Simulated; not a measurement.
All-electron atom: the gadolinium ion Gd+ in [Xe] 4f7 5d1 6s1.

All-electron calculation, Dirac Kohn-Sham, exchange-only LDA, spin-unpolarised, spherical densities, finite nucleus; open shells are shared between the two j in proportion to 2j + 1; Fermi nuclear charge, rms radius 5.1569 fm. Program: a radial shooting solver on a logarithmic mesh with Libxc functionals.

Energy parts (Ry):
| part | energy |
|---|---|
| total | -22530.1795 |
| kinetic | 24568.7626 |
| electron-nucleus | -55349.7365 |
| Hartree | 8721.9602 |
| exchange | -471.1658 |

Orbitals (lengths in bohr, moments of r in powers of bohr):
orbital  occ.  eigenvalue (Ry)      <r>      <r^2>  small-component weight
1s1/2       2        -3674.838  0.02192  0.0006559                5.68e-02
2s1/2       2        -606.8342  0.09282    0.01023                1.25e-02
2p1/2       2        -576.5131  0.07749   0.007423                1.26e-02
2p3/2       4        -525.4337  0.08433   0.008657                1.17e-02
3s1/2       2        -134.7595   0.2443    0.06832                3.97e-03
3p1/2       2        -121.5764   0.2338    0.06360                3.91e-03
3p3/2       4        -111.1045   0.2469    0.07068                3.65e-03
3d3/2       4        -88.23191   0.2189    0.05640                3.54e-03
3d5/2       6        -85.94820   0.2229    0.05838                3.46e-03
4s1/2       2        -27.38894   0.5532     0.3457                1.27e-03
4p1/2       2        -22.25665   0.5649     0.3635                1.19e-03
4p3/2       4        -19.91280   0.5948     0.4026                1.10e-03
4d3/2       4        -11.43653   0.6304     0.4614                9.34e-04
4d5/2       6        -11.01287   0.6409     0.4768                9.09e-04
4f5/2       3         -1.04474   0.8604     0.9744                5.37e-04
4f7/2       4         -0.98918   0.8734      1.008                5.26e-04
5s1/2       2         -4.02712    1.333      2.001                2.73e-04
5p1/2       2         -2.60961    1.496      2.544                2.17e-04
5p3/2       4         -2.28637    1.594      2.889                1.92e-04
5d3/2     0.4         -0.56526    2.579      7.967                7.39e-05
5d5/2     0.6         -0.54318    2.649      8.411                6.99e-05
6s1/2       1         -0.63447    3.693      15.35                3.66e-05

The highest occupied level is 5d5/2 at -7.390 eV. The electron density at the nucleus is 6.259e+05 e/bohr^3. The density falls to 0.001 e/bohr^3 at r = 4.62 bohr. For comparison, the ionisation energy in NIST's Atomic Spectra Database is 12.08 eV (semi-empirical). In exact Kohn-Sham theory the highest level is minus the ionisation energy, but local and semilocal functionals leave it too shallow, through self-interaction and a potential that decays too fast; potentials with the right tail come closer.

Beside tabulated values, note that spin-unpolarised runs miss the spin-polarisation part of the exchange energy of open shells.

The calculation behind this took 0.19 s of wall time on one thread (processor not recorded).
